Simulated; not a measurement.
Reactions of C$_{2}$H$_{6}$Ge$_{2}$, SMILES `[GeH3][C]#[C][GeH3]`.

Computed with an electronic-structure code on PBE0-D4/def2-TZVP structures; ΔE is electronic, products minus reactants. CBS: MP2 limit from def2 TZ/QZ plus the TZ coupled-cluster correction, frozen cores. This one scheme is used for every species, atoms too. No spin–orbit coupling; open shells (•) take unrestricted orbitals. Spin–orbit coupling would lower the free atoms: a little for C; clearly for Ge. Bonds to Ge are less sure, by a few kJ/mol each and by 10 to 20 or more in all where they break to atoms, as the def2 sets lack core-valence functions. Scalar relativity is left out up to krypton. One conformer a species, not always the lowest.

Question: Order these by ΔE at CCSD(T)/CBS, lowest first. (Estimate.)
A. `[GeH3][C]#[C][GeH3]` + H–F → `FC#[C][GeH3]` + GeH₄
B. `[GeH3][C]#[C][GeH3]` + `OC#C[SiH3]` → `[SiH3]C#C[O][GeH3]` + `C#[C][GeH3]`
C. `[GeH3][C]#[C][GeH3]` + `N=C=S` → `S=C=[N][GeH3]` + `C#[C][GeH3]`
D. `[GeH3][C]#[C][GeH3]` + H₂O → `OC#[C][GeH3]` + GeH₄
E. `[GeH3][C]#[C][GeH3]` + `BN` → `B[NH][GeH3]` + `C#[C][GeH3]`
F. `[GeH3][C]#[C][GeH3]` → 2 C• + 2 Ge• + 6 H•
G. `[GeH3][C]#[C][GeH3]` + `O=CO` → `O=C[O][GeH3]` + `C#[C][GeH3]`
H. `[GeH3][C]#[C][GeH3]` + `F[SiH2]O[SiH3]` → `[SiH3][O][GeH3]` + `F[SiH2]C#[C][GeH3]`

Answer: C (-7.6 kcal/mol), B (-5.5 kcal/mol), G (-3.5 kcal/mol), E (+4.6 kcal/mol), H (+17.5 kcal/mol), D (+28.2 kcal/mol), A (+38.4 kcal/mol), F (+781.0 kcal/mol).

Largest T1 diagnostic: 0.019, for `N=C=S`.

Wall times of runs on species here (2 to 11 atoms): PBE0-D4/def2-TZVP relaxation (18 runs), 0.76 to 68 s each; PBE0-D4/def2-TZVP vibrational analysis (17 runs), 0.8 s to 9 min each. They ran on 2 to 4 threads of various AMD EPYC, Arm Neoverse and Intel Xeon processors (where recorded). Some hosts were shared, so the times are rough. The program was a development build.
